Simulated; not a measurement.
H3AlOSi, SMILES `O[Si][AlH2]` (charge 0, multiplicity 3).

Cartesian coordinates (Å):
```xyz
6

O      2.1871    -0.3613     0.5098
Si     0.7634    -1.1229     0.1778
Al    -1.3090     0.0665    -0.0355
H      2.2115     0.5949     0.5944
H     -1.2768     1.6441     0.1498
H     -2.5763    -0.8213    -0.3582
```
Charge 0, spin multiplicity 3.

Problem. Give the natural occupations of the active orbitals, the CASSCF energy and the corrected energy for frozen-core fic-MRCISD+Q@CASSCF(6e,6o)/cc-pVTZ // PBE0-D3(BJ)/def2-TZVP.

Solution. 
```json
{
 "natural_occupations": "1.98, 1.98, 1.00, 1.00, 0.02, 0.02",
 "CASSCF energy": "-607.5291 Ha",
 "corrected_energy": "-607.9235 Ha",
 "weight_of_the_reference": "0.889"
}
```
